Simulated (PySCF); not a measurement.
## Simulated absorption spectrum

N-methylpyrrolidin-2-one, C5H9NO.
InChI=1S/C5H9NO/c1-6-4-2-3-5(6)7/h2-4H2,1H3

The calculation used TDDFT CAM-B3LYP/def2-SVPD, vertical, gas phase, core orbitals frozen in the response (PySCF). Isolated species at its PBE0-D3(BJ)/def2-SVP geometry (one conformer only).

Computed states:

```csv
state,E (eV),f
S1,5.85,0.0008
S2,6.50,0.026
S3,7.04,0.142
S4,7.15,0.111
S5,7.45,0.0095
S6,7.63,0.0040
S7,7.93,0.033
S8,7.99,0.0052
S9,8.14,0.013
S10,8.41,0.0031
```

Broadening: Gaussians 0.4 eV wide at half height, area fixed by f = 4.319×10⁻⁹ ∫ε dν̃. The width is an assumption, not a result. The curve ends short of the highest state used, and states not computed would add to its high-energy end.

Question: What does the envelope look like, and where are its maxima?

Answer: 
(E (eV), ε (L mol⁻¹ cm⁻¹)): (5.25, 0), (5.37, 1), (5.48, 5), (5.59, 16), (5.70, 36), (5.81, 53), (5.92, 56), (6.03, 71), (6.14, 201), (6.25, 600), (6.37, 1304), (6.48, 1759), (6.59, 1817), (6.70, 2414), (6.81, 5262), (6.92, 10639), (7.03, 15431), (7.14, 15537), (7.25, 10974), (7.37, 5291), (7.48, 2325), (7.59, 1332), (7.70, 1475), (7.81, 2260)

Maxima: 211 nm (5.88 eV), ε about 56, made up of S1 (96%) (hardly more than a shoulder); 189 nm (6.55 eV), ε about 1800, made up of S2 (91%) (hardly more than a shoulder); 175 nm (7.09 eV), ε about 16000, made up of S3 (56%) and S4 (43%) (ε in L mol⁻¹ cm⁻¹; maxima over ε = 5, shares over 10%). At its high-energy end, 7.81 eV, the curve is still rising (ε about 2300, from S7).

Question: What would ε be at 7.09 eV, the highest of these maxima, with half the width (0.2 eV)?

Answer: About 27300 L mol⁻¹ cm⁻¹ against 16200, a factor of about 1.7; a lone state at its own centre would give exactly 2.

Question: Coming from long wavelengths, where does ε first pass 100 L mol⁻¹ cm⁻¹?

Answer: At about 204 nm (6.07 eV), 0.22 eV above S1.

Question: On this curve, what absorbance would a 10⁻⁴ mol/L sample give at 193 nm over a 1 cm path?

Answer: 193 nm is 6.424 eV, where ε is about 1600 L mol⁻¹ cm⁻¹, so A = ε c l ≈ 0.16 (Beer–Lambert, with the gas-phase spectrum and the assumed width).

The vertical ionisation energy (ΔSCF) is 9.05 eV, 0.64 eV above S10.

Time and hardware: the TDDFT CAM-B3LYP/def2-SVPD run behind this (16 atoms in its input) needed 4.9 min of wall time on one thread (processor not recorded).
